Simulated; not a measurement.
One change: `CO[SiH](Cl)Cl` becomes `CC[SiH](Cl)OC`.

PBE0-D4/def2-TZVP geometries, multiplicity 1. Each molecule was computed in one conformer, which needn't be the lowest.

```
                                      property  `CO[SiH](Cl)Cl`
            HOMO energy (PBE0/def2-TZVPP) / eV            -8.89
           LUMO energy (B3LYP/def2-TZVPP) / eV             0.37
          HOMO–LUMO gap (PBE0/def2-TZVPP) / eV             9.49
           HOMO–LUMO gap (PBE/def2-TZVPP) / eV             6.98
size of the dipole moment (PBE/def2-TZVPP) / D             1.37
         HOMO energy (ωB97M-V/def2-TZVPP) / eV           -11.22
```

(1) Give the same properties after the change, and the shifts. (Estimate.)

Results:

(1) Computed: 
| property | `CC[SiH](Cl)OC` | shift |
| --- | --- | --- |
| HOMO energy (PBE0/def2-TZVPP) / eV | -8.29 | 0.60 |
| LUMO energy (B3LYP/def2-TZVPP) / eV | 0.61 | 0.24 |
| HOMO–LUMO gap (PBE0/def2-TZVPP) / eV | 9.14 | -0.35 |
| HOMO–LUMO gap (PBE/def2-TZVPP) / eV | 6.85 | -0.13 |
| size of the dipole moment (PBE/def2-TZVPP) / D | 1.27 | -0.10 |
| HOMO energy (ωB97M-V/def2-TZVPP) / eV | -10.54 | 0.68 |

With PBE0 the HOMO rises by 0.60 eV and the LUMO rises by 0.25 eV, so the gap narrows by about 0.35 eV. PBE moves the HOMO by 0.47 eV and ωB97M-V by 0.68 eV. Dipoles are sizes alone; their direction can turn.

B3LYP here is the variant with VWN-RPA as its local correlation; programs differ in this.

Positive LUMOs are unbound, so they and the gaps depend on the basis.

Wall times of runs on species here (9 to 15 atoms): B97M-V/def2-TZVPP single point (2 runs), 10 to 15 s each on 2 to 4 threads, plus one NVIDIA H100 GPU for one of the runs; PBE0-D4/def2-TZVP vibrational analysis, 2.3 min on 4 threads. The processor was Arm Neoverse V1 (where recorded). Some hosts and some GPUs were shared with other jobs. The program was a development build.
